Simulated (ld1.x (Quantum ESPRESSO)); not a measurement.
# Logarithmic derivatives: Rn, TM

```json
{
  "Element": "radon (Rn)",
  "Generator": "ld1.x (Quantum ESPRESSO) 7.5",
  "Type": "norm-conserving Troullier–Martins (Kleinman–Bylander form)",
  "Functional": "PBEsol",
  "Relativity": "fully relativistic",
  "Frozen core": "[Xe] 4f14",
  "Valence charge": "18",
  "Reference configuration": "5d10 6s2 6p5 (charge +1)",
  "Partial waves": "6s (bound): rc 1.45 bohr; 6p (bound): rc 2.00 bohr; 5d (bound): rc 1.35 bohr",
  "Local potential": "all-electron potential smoothed inside 1.80 bohr (lloc = -1)",
  "Core correction": "none"
}
```

Open shells are filled in proportion to 2j + 1 (rel_dist='average').

The phase is arctan(r·u′/u) with u = r·R(r), unwrapped; energies in Ry, scanned from -6 to 5 Ry. A pole is an energy at which the radial function vanishes at the test radius. The pseudo phase is shifted by a multiple of π to meet the all-electron one at the reference energy, and phase errors are pseudo minus all-electron; the curves can meet again beyond the range given. Levels narrower than the energy grid can be missing from the lists of poles.

Q: For each channel, where are the poles, and over which energies does the pseudopotential scatter like the atom?

A:

```tsv
channel	radius (bohr)	reference energy (Ry)	poles, all-electron	poles, pseudo	unbroken range about the reference energy with phases within 0.05 rad	phase error 1 Ry above the reference energy (rad)
s	2.20	-2.25	-0.40	-3.21, -0.31	-2.7 to 3.6	+0.006
p1/2	2.20	-1.39	1.24	0.83, 3.65	below 1.1	-0.009
p3/2	2.20	-1.10	2.44	0.60, 3.42	below 0.0	-0.043
d3/2	2.20	-4.26	-4.11	-4.11	below 0.2	+0.001
d5/2	2.20	-3.93	-3.75	-3.75	below 0.5	+0.001
```

Note: ghost state, extra bound levels that the all-electron valence spectrum of the same l lacks: s at -43.9 eV. A true bound ghost makes a file unfit for plane-wave use.

Phases in the p1/2 channel:

| E (Ry) | all-electron | pseudo |
| --- | --- | --- |
| -6.00 | 1.333 | 1.331 |
| -5.48 | 1.314 | 1.311 |
| -4.96 | 1.289 | 1.285 |
| -4.44 | 1.255 | 1.251 |
| -3.92 | 1.208 | 1.203 |
| -3.40 | 1.135 | 1.129 |
| -2.88 | 1.010 | 1.002 |
| -2.36 | 0.747 | 0.738 |
| -1.84 | 0.105 | 0.099 |
| -1.32 | -0.766 | -0.766 |
| -0.80 | -1.185 | -1.190 |
| -0.28 | -1.367 | -1.377 |
| 0.24 | -1.465 | -1.484 |
| 0.76 | -1.528 | -1.561 |
| 1.28 | -1.574 | -1.637 |
| 1.80 | -1.611 | -1.765 |
| 2.32 | -1.644 | -3.011 |
| 2.84 | -1.676 | -4.551 |
| 3.36 | -1.709 | -4.678 |
| 3.88 | -1.745 | -4.734 |
| 4.40 | -1.790 | -4.773 |
| 4.92 | -1.848 | -4.807 |

The calculation behind this took 3.9 s (wall time) on one thread (processor not recorded).
